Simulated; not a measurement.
Species: Fl I. Configuration: [Rn] 5f14 6d10 7s2 7p2 (a chosen configuration; the ground configuration is not known).

Method: scalar-relativistic Kohn-Sham, PW91, spin-polarised, spherical densities, point nucleus; open shells are filled with parallel spins first (spin-orbit coupling, left out, can overturn this in heavy ions); computed with a radial shooting solver on a logarithmic mesh with Libxc functionals.

Energy parts (eV):
total: -1345304.36
kinetic: 1856694.87
electron-nucleus: -3656571.82
Hartree: 473962.87
exchange-correlation: -19390.28

Orbitals (lengths in bohr, moments of r in powers of bohr; r(max) is where P^2 peaks; r(90%) holds 90 % of the orbital's charge):
orbital  occ.  eigenvalue (eV)       <r>  r(90%)    r(max)
1s up       1        -203929.1  0.009354  0.0180  0.004909
1s down     1        -203929.1  0.009354  0.0180  0.004909
2s up       1        -41929.76   0.03942  0.0626   0.03273
2s down     1        -41929.76   0.03942  0.0626   0.03273
2p up       3        -30724.05   0.04060  0.0669   0.03108
2p down     3        -30724.04   0.04060  0.0669   0.03108
3s up       1        -11278.51    0.1035   0.153   0.09544
3s down     1        -11278.51    0.1035   0.153   0.09544
3p up       3        -8305.664    0.1145   0.172    0.1054
3p down     3        -8305.658    0.1145   0.172    0.1054
3d up       5        -6637.868    0.1059   0.164   0.08759
3d down     5        -6637.863    0.1059   0.164   0.08759
4s up       1        -3252.295    0.2208   0.316    0.2121
4s down     1        -3252.288    0.2208   0.316    0.2121
4p up       3        -2294.876    0.2511   0.362    0.2407
4p down     3        -2294.869    0.2511   0.362    0.2407
4d up       5        -1660.982    0.2595   0.382    0.2436
4d down     5        -1660.974    0.2595   0.382    0.2436
4f up       7        -1081.453    0.2459   0.373    0.2049
4f down     7        -1081.446    0.2459   0.373    0.2049
5s up       1        -861.0658    0.4346   0.611    0.4219
5s down     1        -861.0521    0.4346   0.611    0.4219
5p up       3        -542.0701    0.5084   0.719    0.4889
5p down     3        -542.0576    0.5084   0.719    0.4889
5d up       5        -309.6513    0.5720   0.822    0.5371
5d down     5        -309.6347    0.5720   0.822    0.5371
6s up       1        -164.8754    0.8771    1.23    0.8295
6s down     1        -164.8387    0.8771    1.23    0.8295
5f up       7         -98.1537    0.6727    1.01    0.5883
5f down     7         -98.1305    0.6727    1.01    0.5883
6p up       3         -77.3312     1.106    1.57     1.016
6p down     3         -77.3027     1.105    1.57     1.016
6d up       5         -17.1061     1.554    2.32     1.296
6d down     5         -16.8812     1.539    2.29     1.294
7s up       1         -16.0811     2.162    3.14     1.877
7s down     1         -15.3787     2.135    3.09     1.861
7p up       2          -3.6638     3.557    5.40     2.854
7p down     0          -2.5390     3.532    5.31     2.825

The highest occupied level is 7p up at -3.664 eV. The density falls to 0.001 e/bohr^3 at r = 4.83 bohr. Spin moment in Bohr magnetons: 2. Summed over all electrons, <r^2> = 92.92 bohr^2, which gives a Langevin (diamagnetic) susceptibility term of -73.6 x 10^-6 cm^3/mol.

Run on one thread of a shared host, so times are rough (Intel(R) Xeon(R) Platinum 8259CL CPU @ 2.50GHz): 0.67 s of CPU time, 0.67 s wall, 15 iterations on 2728 mesh points.
